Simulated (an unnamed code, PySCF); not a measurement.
Ga(H)2(F)(MeCN) (C2H5FGaN), SMILES CC#N.[F][GaH2] (of its parts, which are bonded in the computed structure), neutral, multiplicity 1.

The structure is a stationary point at ωB97X-D3(BJ)/def2-SVP. The structure was generated by enumeration; whether it is a known compound was not checked.

Vertical ionisation energy (IE) and electron affinity (EA) in eV. Rows of orbital energies are one-electron estimates. Where ΔSCF, EOM or ADC give a negative EA the extra electron is unbound and the value depends on the basis.

```
level                                                                        IE     EA
------------------------------------------------------------------------  -----  -----
−ε(HOMO), −ε(LUMO), r2SCAN/def2-TZVP (PySCF)                               6.52   1.53
−ε(HOMO), −ε(LUMO), PBE/def2-TZVP (PySCF)                                  6.18   1.78
ΔSCF, CAM-B3LYP/def2-SVPD (unnamed code), final states of multiplicity 2 and 2  10.11  -0.91
ΔSCF, PBE/def2-SVPD (unnamed code), final states of multiplicity 2 and 2         9.52  -0.72
```

Question: What vertical singlet–triplet gap does ΔSCF give with CAM-B3LYP/def2-SVPD (unnamed code) and with PBE/def2-SVPD (unnamed code)? (Estimate from the structure and the level; the computed values follow.)

Answer: 6.60 and 5.63 eV (triplet above singlet where positive).
